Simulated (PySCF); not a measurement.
Calculated NMR data

- GIAO PBE0/pcSseg-1 shieldings
- geometry: GFN2-xTB
- code: PySCF
- equivalent nuclei averaged, isolated molecule, no relativistic terms, one conformer

Scale: ¹H (31.72 ppm) and ¹³C (186.93 ppm) vs TMS (reference shieldings calculated alike). Splittings of carbon signals by F and P are missing where no couplings were computed. Where no couplings were computed, multiplicities follow the n + 1 count of equivalent neighbours, and m marks all less simple cases (inequivalent or close neighbours, rings, F or P nearby). Shifts are as computed. Against solution values, carbons near 30 ppm lie about +3 ppm off and those near 130 ppm about +5 ppm. Of 1211 compounds with measured shifts, 218 miss one by over three times the rms of a fit or turn the order of signals round; such compounds aren't used in these exercises.

**1.** SMILES C#C[C@@H]1C[C@]12C[C@@H]2F, C7H7F. ¹H NMR (600 MHz, computed): δ 4.82 (m, 1H), 2.12 (m, 1H), 1.61 (m, 1H), 1.34 (d, 1H), 1.27 (m, 1H), 1.03 (m, 1H), 1.02 (m, 1H). ¹³C{¹H} NMR (computed): δ 90.0 (C), 79.0 (CH), 72.9 (CH), 23.7 (C), 20.2 (CH2), 14.8 (CH2), 10.1 (CH).

**2.** SMILES C#C[C@@](C)([SiH2]C)C(=C)C, C8H14Si. ¹H NMR (600 MHz, computed): δ 5.70 (br s, 1H), 5.36 (br s, 1H), 4.21 (m, 1H), 4.12 (m, 1H), 1.88 (s, 1H), 1.84 (s, 3H), 1.53 (s, 3H), 0.19 (m, 3H). ¹³C{¹H} NMR (computed): δ 152.0, 120.2, 94.6, 79.2, 30.5, 25.1, 23.1, -8.6.

Timing: of two timed runs behind this (PBE0/pcSseg-1 NMR shielding; inputs of 15 to 23 atoms), the shorter needed 20 s of wall time and the longer 2 min, on one thread of Arm Neoverse N1 (where recorded). Some hosts were shared with other jobs, which can slow a run.
